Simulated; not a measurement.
The numbers below are computed, except where a source is named.
Es XVII, 83 electrons, occupied as [Hg] 6p3 (not the ground configuration).

Level of theory: scalar-relativistic Kohn-Sham, PBE, spin-polarised, spherical densities, point nucleus; open shells are filled with parallel spins first (spin-orbit coupling, left out, can overturn this in heavy ions) (a radial shooting solver on a logarithmic mesh with Libxc functionals).

Energy parts (eV):
part                       energy
total                  -918478.00
kinetic                1122735.48
electron-nucleus      -2335968.97
Hartree                 309079.66
exchange-correlation    -14324.17

Orbitals (lengths in bohr, moments of r in powers of bohr):
| orbital | occ. | eigenvalue (eV) | <r^4> |
|---|---|---|---|
| 1s up | 1 | -139716.1 | 1.301e-07 |
| 1s down | 1 | -139715.8 | 1.301e-07 |
| 2s up | 1 | -27162.64 | 0.00001716 |
| 2s down | 1 | -27162.48 | 0.00001716 |
| 2p up | 3 | -21944.04 | 0.00001708 |
| 2p down | 3 | -21943.80 | 0.00001708 |
| 3s up | 1 | -7272.567 | 0.0006038 |
| 3s down | 1 | -7272.373 | 0.0006037 |
| 3p up | 3 | -5850.043 | 0.0007698 |
| 3p down | 3 | -5849.833 | 0.0007698 |
| 3d up | 5 | -4765.124 | 0.0006011 |
| 3d down | 5 | -4764.923 | 0.0006010 |
| 4s up | 1 | -2178.818 | 0.01170 |
| 4s down | 1 | -2178.521 | 0.01170 |
| 4p up | 3 | -1715.375 | 0.01697 |
| 4p down | 3 | -1715.065 | 0.01696 |
| 4d up | 5 | -1301.767 | 0.02077 |
| 4d down | 5 | -1301.433 | 0.02075 |
| 4f up | 7 | -882.0642 | 0.02097 |
| 4f down | 7 | -881.7296 | 0.02095 |
| 5s up | 1 | -750.1773 | 0.1802 |
| 5s down | 1 | -749.4597 | 0.1799 |
| 5p up | 3 | -597.6983 | 0.2884 |
| 5p down | 3 | -596.9539 | 0.2864 |
| 5d up | 5 | -450.0178 | 0.4708 |
| 5d down | 5 | -448.9708 | 0.4628 |
| 6s up | 1 | -336.7741 | 2.170 |
| 6s down | 1 | -332.7237 | 2.150 |
| 6p up | 3 | -283.2687 | 3.467 |
| 6p down | 0 | -278.7695 | 3.488 |

The highest occupied level is 6p up at -283.27 eV. Summed over all electrons, <r^2> = 20.46 bohr^2, which gives a Langevin (diamagnetic) susceptibility term of -16.2 x 10^-6 cm^3/mol. Spin moment in Bohr magnetons: 3.

Run on one thread of a shared host, so times are rough (Intel(R) Xeon(R) Platinum 8488C): 0.33 s of CPU time, 0.36 s wall, 14 iterations on 2476 mesh points.
